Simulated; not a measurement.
The numbers below are computed, except where a source is named.
Fm68+, 32 electrons, occupied as [Ar] 3d10 4s2 4p2. Code: a radial shooting solver on a logarithmic mesh with Libxc functionals. Model: scalar-relativistic Kohn-Sham, exchange-only LDA, spin-polarised, spherical densities, point nucleus; open shells are filled with parallel spins first (spin-orbit coupling, left out, can overturn this in heavy ions).

Normalised radial functions P(r) = r R(r), r in bohr:

r	4s down
0.0007122	0.3622
0.0009054	0.4158
0.001142	0.4718
0.001452	0.5325
0.001831	0.5915
0.002309	0.6468
0.002935	0.6939
0.003701	0.7211
0.004705	0.7184
0.005934	0.6717
0.007543	0.5614
0.009513	0.3806
0.01209	0.1097
0.01525	-0.2231
0.01939	-0.5996
0.02445	-0.9151
0.03108	-1.0668
0.0392	-0.9136
0.04943	-0.3914
0.06284	0.4503
0.07925	1.2370
0.1007	1.5071
0.1271	0.8655
0.1615	-0.5786
0.2037	-1.9426
0.259	-2.3992
0.3266	-1.7879
0.4151	-0.8157
0.5236	-0.2273
0.6656	-0.0319
0.8394	-0.0022

4s down: eigenvalue -5572.9 eV, 3 radial nodes at r = 0.0131, 0.0556, 0.148 bohr, <r> = 0.253 bohr, 90 % of the charge inside 0.358 bohr.

Timing: the calculation behind this needed 0.19 s (wall time) on one thread (processor not recorded).
